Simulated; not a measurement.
Sc2+, configuration [Ar] 3d1.

Method: non-relativistic Kohn-Sham, PBEsol, spin-polarised, spherical densities, point nucleus; open shells are filled with parallel spins first; computed with a radial shooting solver on a logarithmic mesh with Libxc functionals.

Energy parts (hartree):
total: -758.77829
kinetic: 757.98916
electron-nucleus: -1786.70926
Hartree: 307.37322
exchange-correlation: -37.43140

Orbitals (lengths in bohr, moments of r in powers of bohr):
orbital  occ.  eigenvalue (hartree)     <r^2>
1s up       1             -160.9907  0.007283
1s down     1             -160.9911  0.007283
2s up       1             -17.79980    0.1420
2s down     1             -17.79012    0.1419
2p up       3             -14.80500    0.1178
2p down     3             -14.79760    0.1176
3s up       1              -2.57119     1.348
3s down     1              -2.53802     1.346
3p up       3              -1.80806     1.596
3p down     3              -1.77453     1.595
3d up       1              -0.67523     3.043
3d down     0              -0.64163     3.066

The highest occupied level is 3d up at -18.374 eV. The spin density at the nucleus is -0.2239 e/bohr^3 (1s 0.0013, 2s -0.2149, 3s -0.0104), a Fermi contact field of -11.7 T. Summed over all electrons, <r^2> = 16.31 bohr^2, which gives a Langevin (diamagnetic) susceptibility term of -12.9 x 10^-6 cm^3/mol. The density falls to 0.001 e/bohr^3 at r = 3.09 bohr. The electron density at the nucleus is 6171 e/bohr^3.

Time and hardware: the calculation behind this needed 0.15 s on one thread (processor not recorded).
